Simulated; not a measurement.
Reactions of C2H7B, SMILES `CBC`.

Program: an electronic-structure code. Geometries: PBE0-D4/def2-TZVP. ΔE: electronic, gas phase. CCSD(T)/CBS adds triple-zeta CCSD(T) − MP2 to the extrapolated MP2 energy (def2 sets, frozen cores). This one scheme is used for every species. Functionals use def2-TZVPP. No spin–orbit coupling; open shells (•) take unrestricted orbitals. For Ge outer-core shells are correlated without core-valence functions, which leaves a few kJ/mol of doubt a bond. Scalar relativity is left out up to krypton. One conformer a species, not always the lowest.

```json
{"reaction": "`CBC` + `O[SiH2]F` → `CBO[SiH2]F` + CH₄", "PBE-D4 (eV)": "-1.37", "HF/CBS(def2) (eV)": "-1.54", "B2PLYP (eV)": "-1.47", "CCSD(T)/CBS(def2) (eV)": "-1.44"}
{"reaction": "`CBC` + `[SiH3]`• → `[CH2]BC`• + SiH₄", "PBE-D4 (eV)": "0.34", "HF/CBS(def2) (eV)": "-0.05", "B2PLYP (eV)": "0.20", "CCSD(T)/CBS(def2) (eV)": "0.22"}
{"reaction": "`CBC` + `O[SiH2][SiH3]` → `CBO[SiH2][SiH3]` + CH₄", "PBE-D4 (eV)": "-1.41", "HF/CBS(def2) (eV)": "-1.51", "B2PLYP (eV)": "-1.48", "CCSD(T)/CBS(def2) (eV)": "-1.47"}
{"reaction": "`CBC` + PH₃ → `CBP` + CH₄", "PBE-D4 (eV)": "-0.36", "HF/CBS(def2) (eV)": "-0.19", "B2PLYP (eV)": "-0.28", "CCSD(T)/CBS(def2) (eV)": "-0.29"}
{"reaction": "`CBC` + `B[N]([GeH3])C=C` → `BB(C)C` + `C=C[NH][GeH3]`", "PBE-D4 (eV)": "1.56", "HF/CBS(def2) (eV)": "1.57", "B2PLYP (eV)": "1.66", "CCSD(T)/CBS(def2) (eV)": "1.70"}
{"reaction": "`CBC` + `[SH][GeH3]` → `CB[S][GeH3]` + CH₄", "PBE-D4 (eV)": "-1.04", "HF/CBS(def2) (eV)": "-0.85", "B2PLYP (eV)": "-0.99", "CCSD(T)/CBS(def2) (eV)": "-1.01"}
```

Largest T1 diagnostic: 0.015, for `CBP`.

Wall-clock times of runs on species here (4 to 14 atoms): PBE-D4/def2-TZVPP single point (16 runs), 0.3 to 9.5 s each on 2 to 4 threads, plus one NVIDIA H100 GPU for one of the runs; PBE0-D4/def2-TZVP vibrational analysis (13 runs), 1.7 s to 4.1 min each on 2 to 4 threads. They ran on various AMD EPYC, Arm Neoverse and Intel Xeon processors (where recorded). Some hosts and some GPUs were shared, and the program was a development build.
